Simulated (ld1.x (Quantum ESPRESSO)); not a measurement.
# Pseudopotential generation for N: TM, PBE, non-relativistic.

N (Z = 7), norm-conserving Troullier–Martins (Kleinman–Bylander form), made with ld1.x (Quantum ESPRESSO) 7.5 (PBE, non-relativistic). Core [He], reference 2s2 2p3. Waves: 2p (bound): rc 2.30 bohr; 2s (bound): rc 1.05 bohr. Local part: the s channel. Core correction: Bessel-smoothed model core inside 1.00 bohr.

All-electron outer shells of the reference configuration (PBE, non-relativistic, ld1.x):

```tsv
shell	level (eV)	outermost node (bohr)	outermost maximum (bohr)
2s	-18.56	0.32	1.02
2p	-7.10	–	0.98
```

Q: Estimate the cutoffs (Ry, on a coarse ladder) from which the occupation-weighted sum of valence levels, in a spherical-Bessel basis at the reference potential, stays within 10 and 1 mRy of its value at 400 Ry.

A: 50 Ry and 120 Ry.

Q: Does the potential have ghost states?

A: No extra level below or beside the all-electron valence levels (p, s, d, f tested).

Q: Which valence shell sets the plane-wave cutoff?

A: 2s: its level needs 110 Ry to come within 1 mRy, against 30 Ry for 2p.

Q: Tests: 2s2 2p2; 2s2 2p1; 2s2 2p0; 2s1 2p4; 2s2 2p3.3; 2s1 2p3; 2s2 2p2.5. Which has the largest error in its energy relative to the reference configuration, and how large is it?

A: 2s2 2p0, with +2580 meV (all-electron minus pseudo) on +89.54 eV.

Cost: the calculation behind this took 0.54 s on one thread (processor not recorded).
